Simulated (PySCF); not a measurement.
From one molecule to another.

First species: C₅H₆F₂NO (charge +1).
Numbering: `[CH3:1][n+:2]1[cH:3][o:4][c:5]([CH:6]([F:7])[F:8])[cH:9]1` (hydrogens: H10, H11, H12 on C1; H13 on C3; H14 on C6; H15 on C9)

Structure used (PBE0-D3(BJ)/def2-SVP), in Å, numbered top down from 1:
```
atom  x, y, z in Å
C1    -2.3819   -0.0656   -0.6520
N2    -1.0308    0.1484   -0.1426
C3    -0.6522    1.0677    0.7188
O4     0.6222    0.9737    0.9595
C5     1.1174   -0.0582    0.2218
C6     2.5864   -0.3585    0.3388
F7     2.8540   -0.7156    1.5986
F8     3.2713    0.7490    0.0400
C9     0.0927   -0.5936   -0.4819
H10   -2.7334   -1.0578   -0.3397
H11   -2.3689    0.0028   -1.7474
H12   -3.0455    0.7055   -0.2441
H13   -1.2629    1.8316    1.2012
H14    2.8671   -1.1738   -0.3499
H15    0.0564   -1.4261   -1.1815
```

Second species: C4H5Cl2F.
Structure used (PBE0-D3(BJ)/def2-SVP), in Å, numbered top down from 1:
```
atom  x, y, z in Å
F1    -2.1174    0.6579    1.0404
C2    -1.2405    0.3170    0.0712
C3    -0.7431   -1.0840    0.0240
C4     0.1661    0.0337    0.4748
C5     1.2913    0.4822   -0.3967
Cl6    2.7003   -0.5975   -0.2200
Cl7    1.7358    2.1689   -0.0345
H8    -1.4281    0.8568   -0.8639
H9    -1.0993   -1.7655    0.7997
H10   -0.5676   -1.5441   -0.9524
H11    0.3734    0.0930    1.5475
H12    1.0195    0.4548   -1.4599
```

Levels: B3LYP/def2-SVPD for HOMO energy, LUMO energy, HOMO–LUMO gap, static isotropic polarisability and electronic spatial extent ⟨r²⟩ about the centre of nuclear charge; TDDFT B3LYP/def2-SVPD for lowest singlet excitation; PBE0-D3(BJ)/def2-SVP for rotational constant A and rotational constant C. Geometries: PBE0-D3(BJ)/def2-SVP. All species are isolated and taken at one optimised geometry, non-relativistic unless stated. Electronic properties by PySCF.

Dipoles, sizes and rotational constants follow the conformer. The torsions of the flexible species, by atom-mapped SMILES:
- `[CH3:1][n+:2]1[cH:3][o:4][c:5]([CH:6]([F:7])[F:8])[cH:9]1`: O4–C5–C6–F7 63°
- `[F:1][C@@H:2]1[CH2:3][C@H:4]1[CH:5]([Cl:6])[Cl:7]`: C3–C4–C5–Cl6 -81°

Values for the first species:

| Item | Value |
| --- | --- |
| HOMO energy | -13.32 eV |
| LUMO energy | -6.82 eV |
| HOMO–LUMO gap | 6.50 eV |
| Lowest singlet excitation | 6.07 eV |
| Static isotropic polarisability | 64.7 au |
| Electronic spatial extent ⟨r²⟩ about the centre of nuclear charge | 1272 bohr² |
| Rotational constant A | 4.499 GHz |
| Rotational constant C | 0.888 GHz |

Problem. Estimate the same properties for the second species, and the change in each.

Solution. 
| property | first | second | second less first |
| --- | --- | --- | --- |
| HOMO energy | -13.32 eV | -8.35 eV | +4.97 eV |
| LUMO energy | -6.82 eV | -0.59 eV | +6.23 eV |
| HOMO–LUMO gap | 6.50 eV | 7.76 eV | +1.26 eV |
| lowest singlet excitation | 6.07 eV | 6.65 eV | +0.58 eV |
| static isotropic polarisability | 64.7 au | 76.3 au | +11.6 au |
| electronic spatial extent ⟨r²⟩ about the centre of nuclear charge | 1272 bohr² | 1267 bohr² | -5 bohr² |
| rotational constant A | 4.499 GHz | 2.551 GHz | -1.948 GHz |
| rotational constant C | 0.888 GHz | 0.823 GHz | -0.065 GHz |

On the first: The polarisability is 9.59 Å³ as a volume (1 au = 0.148185 Å³), or 0.95 au for each of the 68 electrons. S1 lies 0.43 eV below the HOMO–LUMO gap; its leading configuration is HOMO→LUMO, weight 0.95.

On the second: S1 lies 1.11 eV below the HOMO–LUMO gap; its leading configuration is HOMO→LUMO, weight 0.92. The polarisability is 11.31 Å³ as a volume (1 au = 0.148185 Å³), or 1.06 au for each of the 72 electrons.

Wall time of the runs with 12 to 15 atoms in the input: PBE0-D3(BJ)/def2-SVP geometry optimisation (2 runs), 88 s to 2.2 min each; TDDFT B3LYP/def2-SVPD (2 runs), 72 s to 2.9 min each. They ran on one thread (processor not recorded). This isn't a like-for-like benchmark.
